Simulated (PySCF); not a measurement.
Isomers of C6H9N, mass 95.073 u with the commonest isotopes. Level of theory: PySCF, PBE0-D3(BJ)/def2-SVP geometry optimisation, gas phase. One conformer each, none proved a minimum here; rigid rotors.

Problem. Order these by rotational constant A, smallest first.
A. `[NH2:1][C@H:2]1[CH:3]=[CH:4][CH:5]=[CH:6][CH2:7]1` with H–N1–C2–C3 176° and -67°, N1–C2–C3–C4 160°, C3–C4–C5–C6 -14°, C5–C6–C7–C2 31°, N1–C2–C7–C6 -170°
B. `[CH2:1]=[CH:2][CH2:3]/[CH:4]=[N:5]/[CH:6]=[CH2:7]` with C1–C2–C3–C4 -115°, C2–C3–C4–N5 -112°, C4–N5–C6–C7 180°
C. `[N:1]#[C:2][CH:3]1[CH2:4][CH2:5][CH2:6][CH2:7]1` with C2–C3–C4–C5 103°, C3–C4–C5–C6 38°, C4–C5–C6–C7 -43°, C5–C6–C7–C3 31°
D. `[CH2:1]=[CH:2][C:3](=[CH2:4])/[CH:5]=[N:6]\[CH3:7]` with C1–C2–C3–C4 -173°, C2–C3–C5–N6 -123°
E. `[NH2:1][C@@H:2]1[CH:3]=[CH:4][C@H:5]2[CH2:6][C@@H:7]12` with H–N1–C2–C3 180° and 63°
F. `C=C=C=CN(C)C`

Solution. D (4162 MHz), E (4783 MHz), A (5007 MHz), C (5312 MHz), F (8294 MHz), B (12396 MHz).

Problem. Order these by out-of-plane moment Σ m c² = (Ia + Ib − Ic)/2, smallest first.
A. `[CH2:1]=[CH:2][C:3](=[CH2:4])/[CH:5]=[N:6]\[CH3:7]` with C1–C2–C3–C4 -173°, C2–C3–C5–N6 -123°
B. `[NH2:1][C@H:2]1[CH:3]=[CH:4][CH:5]=[CH:6][CH2:7]1` with H–N1–C2–C3 176° and -67°, N1–C2–C3–C4 160°, C3–C4–C5–C6 -14°, C5–C6–C7–C2 31°, N1–C2–C7–C6 -170°
C. `CN(C)C=C=C=C`
D. `[NH2:1][C@@H:2]1[CH:3]=[CH:4][C@H:5]2[CH2:6][C@@H:7]12` with H–N1–C2–C3 180° and 63°
E. `[CH2:1]=[CH:2][CH2:3]/[CH:4]=[N:5]/[CH:6]=[CH2:7]` with C1–C2–C3–C4 -115°, C2–C3–C4–N5 -112°, C4–N5–C6–C7 180°
F. `[N:1]#[C:2][CH:3]1[CH2:4][CH2:5][CH2:6][CH2:7]1` with C2–C3–C4–C5 103°, C3–C4–C5–C6 38°, C4–C5–C6–C7 -43°, C5–C6–C7–C3 31°

Solution. C (4.15 u·Å²), B (7.37 u·Å²), E (17.18 u·Å²), D (24.44 u·Å²), A (26.70 u·Å²), F (28.06 u·Å²).

Problem. Order these by rotational constant B, largest first.
A. `[CH2:1]=[CH:2][CH2:3]/[CH:4]=[N:5]/[CH:6]=[CH2:7]` with C1–C2–C3–C4 -115°, C2–C3–C4–N5 -112°, C4–N5–C6–C7 180°
B. `[N:1]#[C:2][CH:3]1[CH2:4][CH2:5][CH2:6][CH2:7]1` with C2–C3–C4–C5 103°, C3–C4–C5–C6 38°, C4–C5–C6–C7 -43°, C5–C6–C7–C3 31°
C. `[CH2:1]=[CH:2][C:3](=[CH2:4])/[CH:5]=[N:6]\[CH3:7]` with C1–C2–C3–C4 -173°, C2–C3–C5–N6 -123°
D. `[NH2:1][C@H:2]1[CH:3]=[CH:4][CH:5]=[CH:6][CH2:7]1` with H–N1–C2–C3 176° and -67°, N1–C2–C3–C4 160°, C3–C4–C5–C6 -14°, C5–C6–C7–C2 31°, N1–C2–C7–C6 -170°
E. `C=C=C=CN(C)C`
F. `[NH2:1][C@@H:2]1[CH:3]=[CH:4][C@H:5]2[CH2:6][C@@H:7]12` with H–N1–C2–C3 180° and 63°

Solution. F (2700 MHz), D (2461 MHz), B (1959 MHz), C (1916 MHz), E (1205 MHz), A (956.4 MHz).

```tsv
SMILES	point group	Ia (u·Å²)	Ib (u·Å²)	Ic (u·Å²)	κ	μa (D)	μb (D)	μc (D)
N[C@H]1C=CC=CC1	C1	100.94	205.39	291.60	-0.56	0.04	1.26	0.52
C=CC/C=N/C=C	C1	40.77	528.42	534.83	-1.00	0.66	0.61	0.99
N#CC1CCCC1	C1	95.15	257.98	297.00	-0.86	3.86	0.13	1.48
N[C@@H]1C=C[C@H]2C[C@@H]12	C1	105.67	187.17	243.97	-0.54	0.73	1.01	0.71
C=C=C=CN(C)C	C1	60.93	419.35	471.98	-0.96	3.19	0.29	0.16
C=CC(=C)/C=N\C	C1	121.42	263.78	331.79	-0.70	0.97	1.19	0.86
```

Timing: 6 timed runs behind this (PBE0-D3(BJ)/def2-SVP geometry optimisation; inputs of 16 atoms) needed 26 to 93 s of wall time each (median 65 s), on one thread of Arm Neoverse V2 (where recorded). Some hosts were shared with other jobs.
